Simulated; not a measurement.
Values are calculated unless marked as measured or tabulated.
Sm I, configuration [Xe] 4f6 6s2. Code: a radial shooting solver on a logarithmic mesh with Libxc functionals. Model: scalar-relativistic Kohn-Sham, PBE, spin-polarised, spherical densities, finite nucleus; open shells are filled with parallel spins first (spin-orbit coupling, left out, can overturn this in heavy ions); Fermi nuclear charge, rms radius 5.0819 fm.

Normalised radial functions P(r) = r R(r), r in bohr:

```
   r/bohr * 5s down (the largest magnitude, 0.98, reaches the edge; | marks zero)
 0.001757                             | *
   0.0024                             | *
 0.003279                             |  *
  0.00448                             |  *
  0.00612                             |   *
 0.008294                             |   *
  0.01133                             |   *
  0.01548                             |   *
  0.02115                             | *
  0.02889                             *
  0.03947                         *   |
  0.05392                       *     |
  0.07308                       *     |
  0.09984                           * |
   0.1364                             |    *
   0.1863                             |         *
   0.2546                             |    *
   0.3478                     *       |
   0.4751               *             |
   0.6439                         *   |
   0.8797                             |               *
    1.202                             |                          *
    1.642                             |                      *
    2.243                             |          *
    3.064                             |  *
    4.186                             |*
    5.673                             *
    7.751                             *
    10.59                             *
    14.47                             *
```

5s down: eigenvalue -41.450 eV, 4 radial nodes at r = 0.0278, 0.110, 0.288, 0.686 bohr, <r> = 1.43 bohr, 90 % of the charge inside 2.06 bohr.

The run behind this took 0.31 s of wall time on one thread (processor not recorded).
